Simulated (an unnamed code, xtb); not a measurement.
One start, two levels: [Ta(O)F3]+ (intended: bonds Ta1–O2, Ta1–F3, Ta1–F4, Ta1–F5), all coordinates scaled by 1.25.

```xyz
5

Ta    -0.0186     0.0008    -0.0272
O     -1.2162     0.0493    -1.7791
F      1.5107     1.7102    -0.1015
F      1.0824    -2.0095     0.0883
F     -1.3583     0.2493     1.8194
```
Charge +1, spin multiplicity 2.

With GFN2-xTB as run in xtb the first stationary point (minimum) lies 221.4 kJ/mol below the start; the intended bonds are there; point group C3v.

Q: What does PBE0/def2-TZVP with def2 ECPs, unrestricted (unnamed code) give from the same start?

A: The same connectivity: the first stationary point (not proven a minimum (small imaginary modes left: 15i cm⁻¹)) lies 787.6 kJ/mol below the start; the intended bonds are there; point group Cs.
Distances (Å): Ta1–O2 1.886, Ta1–F3 1.805, Ta1–F4 1.805, Ta1–F5 1.802; angles (°): O2–Ta1–F3 108.2, O2–Ta1–F4 108.2, O2–Ta1–F5 107.4, F3–Ta1–F4 107.9, F3–Ta1–F5 112.6, F4–Ta1–F5 112.4. Spin–orbit coupling is left out, which matters for heavy atoms. The multiplicity was held at 2; other spin states were not compared, and one may lie lower.
GFN2-xTB: This xTB method has no spin polarisation; the multiplicity only sets the occupations.
PBE0: <S²> = 0.75. Bonds are judged by distance (1.2 times the sum of covalent radii, 1.32 for bridging hydrogen, 1.5 where pieces are held stiffly; atoms across a flat four-ring of two O, N, S or halogen bridges, and doubly bridged s-block atoms, are not joined).
